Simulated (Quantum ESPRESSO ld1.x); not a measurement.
Input file for ld1.x (Quantum ESPRESSO 7.5):

```
 &input
    atom='U',
    iswitch=1,
    rel=1,
    lsd=1,
    dft='PZ',
    config='[Hg] 6p5 7s0 5f0',
    verbosity='high',
    prefix='ld1',
    max_out_wfc=37,
    file_charge='ld1.rho',
 /
```

Command: `OMP_NUM_THREADS=1 ld1.x < ld1.in > ld1.out`

Output:

```
     Program LD1 v.7.5 starts

     --------------------------- All-electron run ----------------------------

     scalar relativistic calculation

     atomic number is 92.00
     dft =PZ   lsd =1 sic =0 latt =0  beta=0.20 tr2=1.0E-14
     Exchange-correlation= PZ
                           (   1   1   0   0   0   0   0)
     mesh =2141 r(mesh) =  99.30654 a.u. xmin = -8.00 dx = 0.00800
     1 Ry =  13.60569312 eV, c = 137.03599908

     n l     nl                  e(Ry)          e(Ha)          e(eV)
     1 0     1S 1( 1.00)   -8534.431789671   -4267.215894836-116116.8599094
     2 0     2S 1( 1.00)   -1601.376074493    -800.688037246 -21787.8314441
     2 1     2P 1( 3.00)   -1331.164142029    -665.582071015 -18111.4108128
     3 0     3S 1( 1.00)    -409.465576916    -204.732788458  -5571.0629839
     3 1     3P 1( 3.00)    -334.507504279    -167.253752140  -4551.2064506
     4 0     4S 1( 1.00)    -109.372828568     -54.686414284  -1488.0931415
     4 1     4P 1( 3.00)     -84.889497389     -42.444748695  -1154.9804508
     3 2     3D 1( 5.00)    -269.613065026    -134.806532513  -3668.2726247
     5 0     5S 1( 1.00)     -29.556893031     -14.778446515   -402.1420162
     5 1     5P 1( 3.00)     -21.919149070     -10.959574535   -298.2252158
     4 2     4D 1( 5.00)     -60.319341797     -30.159670899   -820.6864539
     6 0     6S 1( 1.00)      -9.533196240      -4.766598120   -129.7057425
     5 2     5D 1( 5.00)     -13.866974959      -6.933487479   -188.6698058
     4 3     4F 1( 7.00)     -34.269094924     -17.134547462   -466.2547891
     6 1     6P 1( 3.00)      -7.367102669      -3.683551334   -100.2345381
     7 0     7S 1( 0.00)      -4.410651223      -2.205325612    -60.0099670
     5 3     5F 1( 0.00)      -6.406469392      -3.203234696    -87.1644565
     1 0     1S 2( 1.00)   -8534.427402015   -4267.213701007-116116.8002123
     2 0     2S 2( 1.00)   -1601.373614185    -800.686807092 -21787.7979699
     2 1     2P 2( 3.00)   -1331.160779406    -665.580389703 -18111.3650620
     3 0     3S 2( 1.00)    -409.462774120    -204.731387060  -5571.0248500
     3 1     3P 2( 3.00)    -334.504475172    -167.252237586  -4551.1652375
     4 0     4S 2( 1.00)    -109.368641931     -54.684320966  -1488.0361794
     4 1     4P 2( 3.00)     -84.885019665     -42.442509832  -1154.9195283
     3 2     3D 2( 5.00)    -269.610205459    -134.805102729  -3668.2337183
     5 0     5S 2( 1.00)     -29.546778977     -14.773389489   -402.0044075
     5 1     5P 2( 3.00)     -21.907936253     -10.953968126   -298.0726576
     4 2     4D 2( 5.00)     -60.314540629     -30.157270315   -820.6211307
     6 0     6S 2( 1.00)      -9.481692394      -4.740846197   -129.0049970
     5 2     5D 2( 5.00)     -13.850484478      -6.925242239   -188.4454414
     4 3     4F 2( 7.00)     -34.264195418     -17.132097709   -466.1881280
     6 1     6P 2( 2.00)      -7.311325915      -3.655662958    -99.4756567
     7 0     7S 2( 0.00)      -4.386370187      -2.193185093    -59.6796067
     5 3     5F 2( 0.00)      -6.371760928      -3.185880464    -86.6922238

     final scf error:  7.3E-15 reached in  25 iterations

     Etot =  -55910.039117 Ry,  -27955.019559 Ha, -760694.834727 eV
     Total magnetization:    1.00 Bohr mag.

     Ekin =   65830.088006 Ry,   32915.044003 Ha,  895663.975669 eV
     Encl = -141062.809481 Ry,  -70531.404740 Ha,-1919257.296861 eV
     Eh   =   20231.911336 Ry,   10115.955668 Ha,  275269.176935 eV
     Exc  =    -909.228979 Ry,    -454.614490 Ha,  -12370.690470 eV

     normalization and overlap integrals

     s(1S/1S) =  1.000000  <r> =   0.0136  <r2> =    0.0003  r(max) =   0.0081
     s(1S/2S) = -0.054185
     s(1S/3S) = -0.023680
     s(1S/4S) = -0.012036
     s(1S/5S) = -0.006072
     s(1S/6S) = -0.002950
     s(1S/7S) = -0.001672
     s(2S/2S) =  1.000000  <r> =   0.0573  <r2> =    0.0039  r(max) =   0.0481
     s(2S/3S) = -0.015602
     s(2S/4S) = -0.007538
     s(2S/5S) = -0.003757
     s(2S/6S) = -0.001820
     s(2S/7S) = -0.001031
     s(2P/2P) =  1.000000  <r> =   0.0534  <r2> =    0.0035  r(max) =   0.0413
     s(2P/3P) = -0.011749
     s(2P/4P) = -0.005412
     s(2P/5P) = -0.002589
     s(2P/6P) = -0.001212
     s(3S/3S) =  1.000000  <r> =   0.1479  <r2> =    0.0250  r(max) =   0.1362
     s(3S/4S) = -0.005600
     s(3S/5S) = -0.002681
     s(3S/6S) = -0.001287
     s(3S/7S) = -0.000728
     s(3P/3P) =  1.000000  <r> =   0.1522  <r2> =    0.0269  r(max) =   0.1395
     s(3P/4P) = -0.004594
     s(3P/5P) = -0.002111
     s(3P/6P) = -0.000980
     s(4S/4S) =  1.000000  <r> =   0.3202  <r2> =    0.1157  r(max) =   0.3055
     s(4S/5S) = -0.001962
     s(4S/6S) = -0.000917
     s(4S/7S) = -0.000515
     s(4P/4P) =  1.000000  <r> =   0.3451  <r2> =    0.1352  r(max) =   0.3257
     s(4P/5P) = -0.001580
     s(4P/6P) = -0.000715
     s(3D/3D) =  1.000000  <r> =   0.1384  <r2> =    0.0224  r(max) =   0.1142
     s(3D/4D) = -0.003379
     s(3D/5D) = -0.001387
     s(5S/5S) =  1.000000  <r> =   0.6645  <r2> =    0.4932  r(max) =   0.6327
     s(5S/6S) = -0.000608
     s(5S/7S) = -0.000334
     s(5P/5P) =  1.000000  <r> =   0.7465  <r2> =    0.6248  r(max) =   0.7020
     s(5P/6P) = -0.000466
     s(4D/4D) =  1.000000  <r> =   0.3581  <r2> =    0.1475  r(max) =   0.3283
     s(4D/5D) = -0.001159
     s(6S/6S) =  1.000000  <r> =   1.3769  <r2> =    2.1034  r(max) =   1.2998
     s(6S/7S) = -0.000201
     s(5D/5D) =  1.000000  <r> =   0.8678  <r2> =    0.8524  r(max) =   0.7915
     s(4F/4F) =  1.000000  <r> =   0.3543  <r2> =    0.1470  r(max) =   0.2843
     s(4F/5F) = -0.000640
     s(6P/6P) =  1.000000  <r> =   1.5979  <r2> =    2.8347  r(max) =   1.5132
     s(7S/7S) =  1.000000  <r> =   2.5664  <r2> =    7.2854  r(max) =   2.5249
     s(5F/5F) =  1.000000  <r> =   1.1839  <r2> =    1.6235  r(max) =   0.9982
     s(1S/1S) =  1.000000  <r> =   0.0136  <r2> =    0.0003  r(max) =   0.0081
     s(1S/2S) = -0.054185
     s(1S/3S) = -0.023680
     s(1S/4S) = -0.012036
     s(1S/5S) = -0.006072
     s(1S/6S) = -0.002958
     s(1S/7S) = -0.001662
     s(2S/2S) =  1.000000  <r> =   0.0573  <r2> =    0.0039  r(max) =   0.0481
     s(2S/3S) = -0.015602
     s(2S/4S) = -0.007538
     s(2S/5S) = -0.003757
     s(2S/6S) = -0.001825
     s(2S/7S) = -0.001025
     s(2P/2P) =  1.000000  <r> =   0.0534  <r2> =    0.0035  r(max) =   0.0413
     s(2P/3P) = -0.011749
     s(2P/4P) = -0.005412
     s(2P/5P) = -0.002590
     s(2P/6P) = -0.001213
     s(3S/3S) =  1.000000  <r> =   0.1479  <r2> =    0.0250  r(max) =   0.1362
     s(3S/4S) = -0.005600
     s(3S/5S) = -0.002681
     s(3S/6S) = -0.001291
     s(3S/7S) = -0.000723
     s(3P/3P) =  1.000000  <r> =   0.1522  <r2> =    0.0269  r(max) =   0.1395
     s(3P/4P) = -0.004594
     s(3P/5P) = -0.002112
     s(3P/6P) = -0.000981
     s(4S/4S) =  1.000000  <r> =   0.3202  <r2> =    0.1157  r(max) =   0.3055
     s(4S/5S) = -0.001962
     s(4S/6S) = -0.000919
     s(4S/7S) = -0.000512
     s(4P/4P) =  1.000000  <r> =   0.3451  <r2> =    0.1352  r(max) =   0.3257
     s(4P/5P) = -0.001580
     s(4P/6P) = -0.000715
     s(3D/3D) =  1.000000  <r> =   0.1384  <r2> =    0.0224  r(max) =   0.1142
     s(3D/4D) = -0.003379
     s(3D/5D) = -0.001389
     s(5S/5S) =  1.000000  <r> =   0.6644  <r2> =    0.4931  r(max) =   0.6327
     s(5S/6S) = -0.000610
     s(5S/7S) = -0.000332
     s(5P/5P) =  1.000000  <r> =   0.7463  <r2> =    0.6243  r(max) =   0.7020
     s(5P/6P) = -0.000466
     s(4D/4D) =  1.000000  <r> =   0.3581  <r2> =    0.1475  r(max) =   0.3283
     s(4D/5D) = -0.001160
     s(6S/6S) =  1.000000  <r> =   1.3756  <r2> =    2.1001  r(max) =   1.2998
     s(6S/7S) = -0.000200
     s(5D/5D) =  1.000000  <r> =   0.8669  <r2> =    0.8504  r(max) =   0.7915
     s(4F/4F) =  1.000000  <r> =   0.3543  <r2> =    0.1469  r(max) =   0.2843
     s(4F/5F) = -0.000642
     s(6P/6P) =  1.000000  <r> =   1.5988  <r2> =    2.8390  r(max) =   1.5011
     s(7S/7S) =  1.000000  <r> =   2.5762  <r2> =    7.3391  r(max) =   2.5452
     s(5F/5F) =  1.000000  <r> =   1.1803  <r2> =    1.6141  r(max) =   0.9903

     ------------------------ End of All-electron run ------------------------
```

Run on one thread of a shared host, so times are rough (Intel(R) Xeon(R) Processor @ 2.60GHz): 0.91 s of CPU time, 0.96 s wall, 25 iterations on 2141 mesh points.
